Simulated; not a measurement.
The gradient vanishes at this geometry of [SH2(CH3)]+ (point group Cs).

```xyz
7

S      0.2561     0.0000    -0.9246
C     -0.1997     0.0000     0.8292
H     -1.2991     0.0000     0.8076
H      0.1855    -0.9202     1.2794
H      0.1855     0.9202     1.2794
H     -0.6603     0.0000    -1.9120
H      1.5321     0.0000    -1.3591
```
Charge +1, spin multiplicity 1.

Q: Is this stationary point a minimum or a saddle point for PBE-D3(BJ)/def2-TZVP, restricted? Give the evidence from the Hessian.

A: First-order saddle, 894i cm⁻¹. Vibrational wavenumbers (cm⁻¹): 894i, 70, 563, 633, 990, 1013, 1106, 1311, 1379, 1412, 2635, 2691, 3000, 3104, 3139. The lowest imaginary mode moves mainly H6, H7. Stepping along it and relaxing lowers the energy by 114.2 kJ/mol: the bonds are kept, in a shape that is pyramidal, angles summing to 293° (that point against this one: sorted bond angles differing by up to 23°; H–C–S–H torsions 47/48/74/169° against 0/62/118/180°), and the point group is then Cs (minimum). The finite-difference Hessian keeps the D3 coordination weights fixed.
